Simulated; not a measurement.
A set of 12 reactions (redistribution), with CCSD(T)/CBS values in kJ/mol:

| reaction | ΔE |
| --- | --- |
| `BN[SiH2]O` + `[CH3][Al]([OH])[SiH3]` → `[CH3][Al]([OH])[SiH2]O` + `BN[SiH3]` | 40.7 |
| `C[SiH](S)CF` + `[F][Ga]([SiH3])[Cl]` → `FC[SiH2]S` + `C[SiH2][Ga]([F])[Cl]` | 7.4 |
| `F[Si](F)(Cl)Br` + `Cl[SiH2][NH][GeH3]` → `F[Si](F)(Cl)N[SiH2]Cl` + `[GeH3][Br]` | -58.0 |
| `[SiH3]S[SiH2]Cl` + `[CH3][AlH][S][SiH3]` → `[SiH3]S[SiH2]S[SiH3]` + `[CH3][AlH][Cl]` | -19.4 |
| `[CH3][GeH2][Cl]` + `[AlH2][CH2]CBr` → `[CH3][GeH2][CH2]Br` + `[AlH2][CH2]Cl` | 124.8 |
| `[CH3][GeH2][Se]C` + `[Cl][Al]([Cl])[Br]` → `[CH3][GeH2][Br]` + `C[Se][Al]([Cl])[Cl]` | 10.8 |
| `C[SiH](O)[Si](O)(F)F` + `BBO` → `C[SiH](O)BO` + `B[Si](O)(F)F` | 19.9 |
| `[CH3][Mo]([NH2])(=[O])=[S]` + `[OH][GeH2][SiH](O)Cl` → `[NH2][Mo](=[O])(=[S])[Cl]` + `C[SiH](O)[GeH2][OH]` | -20.1 |
| `NC([SiH3])[SiH2]O` + `Cl[SiH2][SiH](Cl)Cl` → `O[SiH2][SiH](Cl)Cl` + `NC([SiH3])[SiH2]Cl` | -0.5 |
| `CB1C[Se]1` + `[CH2]1O[SiH2][AlH]1` → `B1C[Se]1` + `[CH3][Al]1[CH2]O[SiH2]1` | 5.5 |
| `CBB(C)F` + `BBC=C` → `C=CBB(C)F` + `BBC` | -2.0 |
| `C[CH](C)[Ga]([OH])[SH]` + `C[N](C)[Mg][OH]` → `C[N](C)[Ga]([OH])[SH]` + `C[CH](C)[Mg][OH]` | 32.3 |

Computed with an electronic-structure code on PBE0-D4/def2-TZVP structures; ΔE is electronic, products minus reactants. CCSD(T)/CBS is the MP2 limit (def2-TZVPP, def2-QZVPP) plus CCSD(T) − MP2 in def2-TZVPP, frozen cores. This one scheme is used for every species. Functionals use def2-TZVPP. B3LYP here is the variant with VWN-RPA as its local correlation; programs differ in this. def2 core potentials past Kr. For Br, Ga, Ge, Mg, Mo, Se outer-core shells are correlated without core-valence functions, which leaves a few kJ/mol of doubt a bond. Scalar relativity is left out up to krypton. One conformer a species, not always the lowest.

(1) Give the mean, mean absolute and largest difference (level minus CCSD(T)/CBS, kJ/mol) for: PBE-D4, r2SCAN-D4, PBE0-D4, B3LYP-D4, ωB97X-V, PBE, r2SCAN, B3LYP, HF/def2-TZVPP, MP2/def2-TZVPP, SCS-MP2/def2-TZVPP, CCSD(T)/def2-TZVPP, HF/def2-QZVPP, CCSD/CBS(def2). (An estimate is asked.)

The largest T1 diagnostic in the set is 0.025, for `[CH3][Mo]([NH2])(=[O])=[S]` (customary mark 0.02).

CCSD(T)/CBS is a level of theory with its own doubt, and the functionals carry their triple-zeta basis error, so these figures describe this set and don't rank the functionals.

## Answers

(1) The program gave:
| level | mean | mean absolute | largest |
| --- | --- | --- | --- |
| PBE-D4 | -0.3 | 2.8 | 10.1 |
| r2SCAN-D4 | 0.7 | 3.1 | 9.4 |
| PBE0-D4 | 0.1 | 2.9 | 7.8 |
| B3LYP-D4 | -0.6 | 3.3 | -8.1 |
| ωB97X-V | 0.1 | 1.9 | -4.8 |
| PBE | -0.2 | 3.0 | 7.9 |
| r2SCAN | 0.7 | 3.2 | 9.7 |
| B3LYP | -0.5 | 3.7 | -8.4 |
| HF/def2-TZVPP | 0.6 | 5.9 | -19.6 |
| MP2/def2-TZVPP | -1.3 | 2.8 | -19.9 |
| SCS-MP2/def2-TZVPP | -1.4 | 2.6 | -15.6 |
| CCSD(T)/def2-TZVPP | -0.5 | 1.4 | -3.9 |
| HF/def2-QZVPP | 0.6 | 5.8 | -19.5 |
| CCSD/CBS(def2) | 0.5 | 1.1 | 4.8 |

Wall-clock times of runs on species here (4 to 15 atoms): PBE-D4/def2-TZVPP single point (48 runs), 0.75 to 14 s each on 2 to 4 threads, plus one NVIDIA H100 GPU for 6 of the runs; B3LYP-D4/def2-TZVPP single point (48 runs), 1.1 to 23 s each on 2 to 4 threads, plus one NVIDIA H100 GPU for 6 of the runs; wB97X-V/def2-TZVPP single point (48 runs), 2.4 to 32 s each on 2 to 4 threads, plus one NVIDIA H100 GPU for 6 of the runs; MP2/def2-QZVPP single point (47 runs), 4.4 to 98 s each on 2 to 4 threads, plus one NVIDIA H100 GPU for 9 of the runs; CCSD(T)/def2-TZVPP single point (48 runs), 6 s to 18 min each on 2 to 4 threads, plus one NVIDIA H100 GPU for 10 of the runs; CCSD(T)/def2-QZVPP single point, 2.6 min on one NVIDIA H100 GPU, with 3 threads. They ran on various AMD EPYC, Arm Neoverse and Intel Xeon processors (where recorded). Some hosts and some GPUs were shared with other jobs. The program was a development build.
